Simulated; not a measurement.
`[SiH3]O[SiH2]Br` + H₂Se → `[SeH][SiH2]Br` + silanol at 700 K and 1 bar (ligand exchange at the Si–O bond).

Isolated molecules relaxed with PBE0-D4/def2-TZVP; ΔE leaves out vibrations. CCSD(T)/CBS adds triple-zeta CCSD(T) − MP2 to the extrapolated MP2 energy (def2 sets, frozen cores). For Br, Se outer-core shells are correlated without core-valence functions, which leaves a few kJ/mol of doubt a bond. Scalar relativity is left out up to krypton. One conformer a species, not always the lowest.

| species | CCSD(T)/CBS energy (Eh) | H − E (kJ/mol) | S (J/(mol·K)) |
| --- | --- | --- | --- |
| `[SiH3]O[SiH2]Br` | -3229.78766 | 201.3 | 485.6 |
| H₂Se | -2401.89790 | 61.1 | 251.1 |
| `[SeH][SiH2]Br` | -5264.97418 | 124.2 | 409.1 |
| `O[SiH3]` | -366.69042 | 144.6 | 321.7 |

H − E and S are ideal-gas, rigid-rotor, harmonic terms from PBE0-D4/def2-TZVP, for one conformer and one mirror image of each species. 1 Eh = 2625.50 kJ/mol, R = 8.31446 J/(mol·K).

By hand: ΔE, ΔH, ΔS and ΔG.

ΔE = (-5264.97418) + (-366.69042) − (-3229.78766) − (-2401.89790) = 0.02096 Eh = 55.0 kJ/mol. Δ(H − E) = 124.2 + 144.6 − 201.3 − 61.1 = 6.4, so ΔH = 61.4 kJ/mol. ΔS = 409.1 + 321.7 − 485.6 − 251.1 = -5.9 J/(mol·K). ΔG = 61.4 − 700 × (-5.9)/1000 = 65.5 kJ/mol.

By hand: the equilibrium constant, and the temperature at which ΔG would vanish if ΔH and ΔS stayed fixed.

log₁₀ K = −ΔG/(RT ln 10) = -4.9. ΔH and −TΔS have one sign here, so there is no such temperature.

The number of gas molecules stays the same, so ΔS is small and ΔH decides. A doubt of 5 kJ/mol in ΔE shifts log₁₀ K by 0.4 here. Other conformers and mirror images would add mixing entropy, several J/(mol·K) or more a flexible species. Modes under 60 cm⁻¹, often nearly free rotors, make the harmonic entropy too high. These are equilibria of isolated gas molecules and say nothing of rates. Largest T1 diagnostic: 0.011 (customary marks: 0.02 for closed shells, 0.045 for open ones).

ΔS is within the doubt of such terms, so its sign, and with it that verdict, could turn.

Wall times of runs on species here (3 to 9 atoms): PBE0-D4/def2-TZVP relaxation (4 runs), 3.7 to 26 s each on 2 threads, plus one NVIDIA H100 GPU for one of the runs; PBE0-D4/def2-TZVP vibrational analysis (4 runs), 4.5 s to 2.1 min each on 2 threads, plus one NVIDIA H100 GPU for one of the runs. They ran on AMD EPYC 7R13 or Arm Neoverse V1 (where recorded). Some hosts and some GPUs were shared, and the program was a development build.
